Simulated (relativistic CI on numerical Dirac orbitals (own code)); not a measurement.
Radial Dirac CI calculation of Cm+.

Command:

```sh
python run_levels.py task.json out
```

Input:

```
atom Cm  Z=96  charge=1  electrons=95
nucleus A=247  rms_radius_fm=5.8153
hamiltonian dirac-coulomb  breit=off  qed=on  c_scale=1
orbitals kli  potential=per-configuration
slater_scale 1
correlation none
mixing on
grid step=0.0125 r_max=161.8
scf mixing=0.4 start=green max_iterations=150 tolerance=2e-08 node_fill=0.05
configurations
  [Rn] 5f7 7s2
end
```

Output:

```
SCF 1: [Rn] 5f7 7s2
 iter      energy (Ha)   residual   last orbital (Ha)
    1    -31292.857961   2.35e+00     -0.62167
    2    -31321.120864   9.81e-01     -0.45864
    3    -31323.691538   4.35e-01     -0.44711
    4    -31324.254497   7.61e-02     -0.45158
    5    -31324.219181   1.02e-01     -0.43637
    6    -31324.259602   1.72e-02     -0.44229
    7    -31324.264561   5.54e-03     -0.44458
    8    -31324.263835   1.43e-03     -0.44420
    9    -31324.263627   1.67e-04     -0.44406
   10    -31324.263597   5.70e-06     -0.44405
   11    -31324.263598   8.26e-07     -0.44405
   12    -31324.263598   3.41e-07     -0.44405
   13    -31324.263598   4.53e-09     -0.44405
orbital energies (Ha): 5d3/2 -4.9738  5d5/2 -4.5789  6s -2.3735  6p1/2 -1.6153  6p3/2 -1.1759  7s -0.4440  5f5/2 -0.6019  5f7/2 -0.5516
configuration averages (Ha): Dirac-Coulomb, Breit, QED
  5f7                         -31324.263598    0.000000   31.227276
levels: no., configuration, term, J, E (cm-1), weight
   1 5f7                    8S*  7/2              0.0  0.85
   2 5f7                    6P*  7/2          23206.3  0.24
   3 5f7                    6P*  5/2          25947.6  0.53
   4 5f7                    6I*  7/2          27136.8  0.56
   5 5f7                    6P*  3/2          27962.8  0.67
   6 5f7                    6I*  9/2          28793.1  0.66
   7 5f7                    6I*  17/2         30272.0  0.77
   8 5f7                    6I*  11/2         30484.0  0.79
   9 5f7                    6I*  13/2         31358.7  0.83
  10 5f7                    6I*  15/2         31617.0  0.85
  11 5f7                    6D*  9/2          32747.6  0.59
  12 5f7                    6D*  7/2          35455.9  0.43
  13 5f7                    6D*  1/2          36551.7  0.93
  14 5f7                    6D*  5/2          37326.8  0.39
lowest total energy -31293.399063 Ha
end: converged
```

Against the reference input this run has: Breit term off. The reference run ends at -31249.433812 Ha with Breit and QED terms.

With so few configurations and no correlation, terms lie too far apart (by 10 to 50 % or more near neutrality), their order can be wrong, and levels of other configurations are missing. Terms and fine structure of an open d or f shell near neutrality can be off by tens of per cent either way.

Run time about 0.24 s of CPU on one thread of Neoverse-V1 (shared host).
